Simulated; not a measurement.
Os12+, 64 electrons, occupied as [Kr] 4d9 4f14 5s2 5p3 (not the ground configuration).

Method: scalar-relativistic Kohn-Sham, BLYP, spin-polarised, spherical densities, finite nucleus; open shells are filled with parallel spins first (spin-orbit coupling, left out, can overturn this in heavy ions); Fermi nuclear charge, rms radius 5.4126 fm; computed with a radial shooting solver on a logarithmic mesh with Libxc functionals.

Energy parts (eV):
| part | energy |
|---|---|
| total | -467982.33 |
| kinetic | 518653.32 |
| electron-nucleus | -1144888.37 |
| Hartree | 167250.35 |
| exchange-correlation | -8997.63 |

Orbitals (lengths in bohr, moments of r in powers of bohr; r(max) is where P^2 peaks):
orbital  occ.  eigenvalue (eV)       <r^4>   r(max)
1s up       1        -74095.28   5.123e-07  0.01103
1s down     1        -74094.79   5.123e-07  0.01103
2s up       1        -13103.04  0.00007621  0.06340
2s down     1        -13102.03  0.00007620  0.06340
2p up       3        -11444.56  0.00006056  0.05218
2p down     3        -11443.55  0.00006055  0.05218
3s up       1        -3225.990    0.002779   0.1787
3s down     1        -3225.365    0.002778   0.1787
3p up       3        -2738.755    0.003011   0.1773
3p down     3        -2738.048    0.003009   0.1773
3d up       5        -2194.290    0.002316   0.1443
3d down     5        -2193.350    0.002315   0.1443
4s up       1        -860.0218     0.06308   0.4041
4s down     1        -857.9246     0.06302   0.4042
4p up       3        -699.4453     0.08329   0.4241
4p down     3        -697.3472     0.08307   0.4242
4d up       5        -499.8753      0.1154   0.4326
4d down     4        -497.6882      0.1146   0.4327
4f up       7        -276.5702      0.2135   0.4001
4f down     7        -274.2687      0.2084   0.3997
5s up       1        -298.7754       1.291   0.8804
5s down     1        -294.1939       1.296   0.8776
5p up       3        -250.9475       1.909   0.9649
5p down     0        -246.2779       1.947   0.9631

The highest occupied level is 5p up at -250.95 eV. The density falls to 0.001 e/bohr^3 at r = 2.14 bohr. Summed over all electrons, <r^2> = 15.09 bohr^2, which gives a Langevin (diamagnetic) susceptibility term of -12 x 10^-6 cm^3/mol.

The calculation behind this took 0.32 s of wall time on one thread (processor not recorded).
